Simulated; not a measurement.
Coulomb parameter of the 6d shell of neutral roentgenium in the model configuration [Rn] 5f14 6d9.5 7s1.5, as a second difference U = [E(n + 0.25) + E(n - 0.25) - 2 E(n)] / (0.25)^2 with all orbitals relaxed. "Bare": the charge of the atom changes with n. "Screened": the 7s shell takes up the change at fixed total charge, which measures U(6d,6d) + U(7s,7s) - 2 U(6d,7s). All-electron calculation, Dirac Kohn-Sham, PBEsol, spin-unpolarised, spherical densities, point nucleus; open shells are shared between the two j in proportion to 2j + 1. Program: a radial shooting solver on a logarithmic mesh with Libxc functionals.

case,configuration,E - E(n) (eV)
start,[Rn] 5f14 6d9.5 7s1.5,0.000
bare +0.25,[Rn] 5f14 6d9.75 7s1.5,-1.467
bare -0.25,[Rn] 5f14 6d9.25 7s1.5,2.039
screened +0.25,[Rn] 5f14 6d9.75 7s1.25,0.477
screened -0.25,[Rn] 5f14 6d9.25 7s1.75,-0.451

U(bare) = 9.138 eV, U(screened by 7s) = 0.418 eV. The step up makes a negative ion, whose loosely bound charge lowers the bare value.

Time and hardware: 5 timed runs behind this took 0.18 to 0.19 s of wall time each (median 0.18 s), on one thread (processor not recorded).
